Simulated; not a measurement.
Results of a calculation; reference values are marked as such.
Species: Au4+. Configuration: [Xe] 4f14 5d6 6s1 (not the ground configuration). Level of theory: scalar-relativistic Kohn-Sham, LDA (Slater exchange, Perdew-Wang correlation), spin-unpolarised, spherical densities, point nucleus (a radial shooting solver on a logarithmic mesh with Libxc functionals).

X-ray form factor f0, the Fourier transform of the density (f0(0) = 75):

| sin(theta)/lambda (1/angstrom) | f0 (electrons) |
|---|---|
| 0.05 | 74.347 |
| 0.1 | 72.499 |
| 0.15 | 69.744 |
| 0.2 | 66.435 |
| 0.25 | 62.896 |
| 0.3 | 59.357 |
| 0.4 | 52.770 |
| 0.5 | 47.086 |
| 0.6 | 42.253 |
| 0.8 | 34.485 |
| 1 | 28.445 |
| 1.25 | 22.772 |
| 1.5 | 18.921 |
| 2 | 14.701 |

The calculation behind this took 0.28 s (wall time) on one thread (processor not recorded).
